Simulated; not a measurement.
Values are calculated unless marked as measured or tabulated.
Valence configurations of Cm II (all share [Rn]). Level of theory: Dirac Kohn-Sham, PBE, spin-unpolarised, spherical densities, finite nucleus; open shells fill j = l - 1/2 first; Fermi nuclear charge, rms radius 5.8153 fm (a radial shooting solver on a logarithmic mesh with Libxc functionals). Energies are relative to 5f7 7s2; eigenvalues in eV.

| valence | E (eV) | e(5f5/2) | e(5f7/2) | e(6d3/2) | e(7p1/2) | e(7s1/2) |
|---|---|---|---|---|---|---|
| 5f8 7s1 | -1.138 | -9.803 | -8.510 | - | - | -9.112 |
| 5f7 7s2 | 0.000 | -14.864 | -13.472 | - | - | -10.474 |
| 5f7 7s1 7p1 | 3.735 | -15.894 | -14.499 | - | -7.294 | -11.063 |
| 5f6.5 7s2 7p0.5 | 3.972 | -18.139 | -16.697 | - | -7.480 | -11.435 |
| 5f6 6d1 7s2 | 5.655 | -18.743 | - | -10.291 | - | -11.066 |
| 5f6.5 7s1.5 7p1 | 5.958 | -18.639 | -17.195 | - | -7.724 | -11.713 |
| 5f6.5 6d0.5 7s1 7p1 | 6.360 | -17.798 | -16.358 | -10.471 | -7.468 | -11.361 |
| 5f6.5 7s1 7p1.5 | 7.961 | -19.130 | -17.685 | - | -7.959 | -11.981 |
| 5f5 6d2 7s2 | 15.573 | -22.860 | - | -11.450 | - | -11.571 |
| 5f5 7s2 7p2 | 25.480 | -28.561 | - | - | -9.377 | -14.091 |

NIST lists [Rn] 5f7 7s2 as the ground configuration; this level of theory puts 5f8 7s1 lower, by 1.138 eV. The energies are those of spherical spin-averaged densities, not of single terms.

Time and hardware: 10 timed runs behind this took 0.21 to 0.25 s of wall time each (median 0.23 s), on one thread (processor not recorded).
